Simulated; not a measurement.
Species: Lv. Configuration: [Rn] 5f13.5 6d10 7s2 7p4.5 (fractional occupations, a model configuration). Method: Dirac Kohn-Sham, PBE, spin-unpolarised, spherical densities, finite nucleus; open shells are shared between the two j in proportion to 2j + 1; Fermi nuclear charge, rms radius 6.12 fm (estimated from 0.836 A^(1/3) + 0.57 fm); computed with a radial shooting solver on a logarithmic mesh with Libxc functionals.

Normalised radial functions P(r) = r R(r) (large component), r in bohr:

r,7s1/2
0.0005966,0.0592
0.0008216,0.0682
0.001141,0.0772
0.001571,0.0848
0.002163,0.0898
0.002979,0.0896
0.004102,0.0811
0.005695,0.0599
0.007842,0.0241
0.0108,-0.0261
0.01487,-0.0818
0.02048,-0.1211
0.02821,-0.1108
0.03916,-0.0232
0.05392,0.1085
0.07426,0.1719
0.1023,0.0466
0.1408,-0.1838
0.1955,-0.1788
0.2692,0.1622
0.3708,0.2970
0.5106,-0.1351
0.7031,-0.4641
0.9761,-0.0215
1.344,0.6660
1.851,0.8521
2.549,0.5570
3.511,0.2157
4.873,0.0453
6.711,0.0049
9.242,0.0002

7s1/2: eigenvalue -22.169 eV, 6 radial nodes at r = 0.00923, 0.0415, 0.109, 0.235, 0.472, 0.985 bohr, <r> = 1.94 bohr, 90 % of the charge inside 2.78 bohr.

Timing: the calculation behind this needed 0.23 s on one thread (processor not recorded).
